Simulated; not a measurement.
Two structures of CH$_{9}$BFN, closed shell, reached by relaxing down either side of one saddle point (PBE0-D4/def2-TZVP). Energies are electronic, without zero-point energy. Basis: def2-TZVPP and def2-QZVPP; cores frozen in the correlated methods. Extrapolation: Hartree–Fock as exp(−7.88 √X), correlation as X^−2.97. First:

B1  (-0.224, -0.986, 0.326)
C2  (0.806, 0.054, 1.005)
H3  (0.327, -1.937, -0.194)
H4  (-1.114, -1.332, 1.078)
H5  (-0.380, 0.161, -1.590)
N6  (-1.015, -0.247, -0.908)
H7  (0.925, 1.684, -0.318)
F8  (0.624, 2.127, -1.084)
H9  (0.339, 0.987, 1.358)
H10  (1.681, 0.291, 0.376)
H11  (1.242, -0.393, 1.903)
H12  (-1.603, 0.510, -0.572)
H13  (-1.609, -0.920, -1.380)
(Å)

Second:

```json
{"atom": "B1", "x (Å)": "-1.0208", "y (Å)": "-1.2297", "z (Å)": "-0.0897"}
{"atom": "C2", "x (Å)": "1.6780", "y (Å)": "0.7155", "z (Å)": "1.4196"}
{"atom": "H3", "x (Å)": "-0.1356", "y (Å)": "-2.0212", "z (Å)": "-0.2126"}
{"atom": "H4", "x (Å)": "-1.4208", "y (Å)": "-0.8688", "z (Å)": "0.9753"}
{"atom": "H5", "x (Å)": "-0.4420", "y (Å)": "0.8051", "z (Å)": "-1.4584"}
{"atom": "N6", "x (Å)": "-1.5945", "y (Å)": "-0.6819", "z (Å)": "-1.2431"}
{"atom": "H7", "x (Å)": "1.4182", "y (Å)": "1.2305", "z (Å)": "0.4949"}
{"atom": "F8", "x (Å)": "0.0393", "y (Å)": "1.5716", "z (Å)": "-1.7003"}
{"atom": "H9", "x (Å)": "0.8768", "y (Å)": "0.8425", "z (Å)": "2.1478"}
{"atom": "H10", "x (Å)": "2.6007", "y (Å)": "1.1338", "z (Å)": "1.8214"}
{"atom": "H11", "x (Å)": "1.8212", "y (Å)": "-0.3470", "z (Å)": "1.2215"}
{"atom": "H12", "x (Å)": "-2.4258", "y (Å)": "-0.1118", "z (Å)": "-1.2116"}
{"atom": "H13", "x (Å)": "-1.3946", "y (Å)": "-1.0386", "z (Å)": "-2.1650"}
```

Question: Which bonds change from the first to the second?

Answer: CH₅B ([BH2][CH3]) + NH₃ + HF → BNH₄ ([BH2][NH2]) + CH₄ + HF; bonds formed: C2–H7, H5–F8; dative contacts that become bonds: B1–N6; bonds broken: B1–C2, H5–N6, H7–F8.

Question: Give the saddle point's structure and its height above each. (To be estimated.)

Answer: By the calculation: 32.55 kcal/mol above the first and 40.92 kcal/mol above the second (CCSD(T) at an estimated basis limit (MP2 extrapolated from triple and quadruple zeta, plus CCSD(T) − MP2 in triple zeta)).
```
atom    x (Å)    y (Å)    z (Å)
  B1  -0.2237  -0.8369   0.1201
  C2   0.8842   0.3650   1.0537
  H3   0.5019  -1.6070  -0.4433
  H4  -0.8161  -1.2573   1.0744
  H5  -0.4309   0.6494  -1.3524
  N6  -1.1561  -0.1252  -0.9121
  H7   0.7469   0.5676  -0.1448
  F8   0.6735   1.3012  -1.3756
  H9   0.2103   0.9247   1.6958
 H10   1.7652   0.9960   0.8657
 H11   1.2820  -0.5173   1.5482
 H12  -1.9724   0.3153  -0.5052
 H13  -1.4648  -0.7757  -1.6246
```

T1 diagnostic: at most 0.012.

Labels in which every atom is bracketed show which atoms are joined, not bond orders.

For scale, one of the runs: CCSD(T)/def2-TZVPP, 250 basis functions, launched by `dft run in.yaml --threads 4 --pin off --events-out ev --progress --plain --max-ram 9574MiB`. Hardware: 4 CPU threads of an Intel Xeon, shared host. Wall time 2.5 min; peak host memory 5.7 GiB.
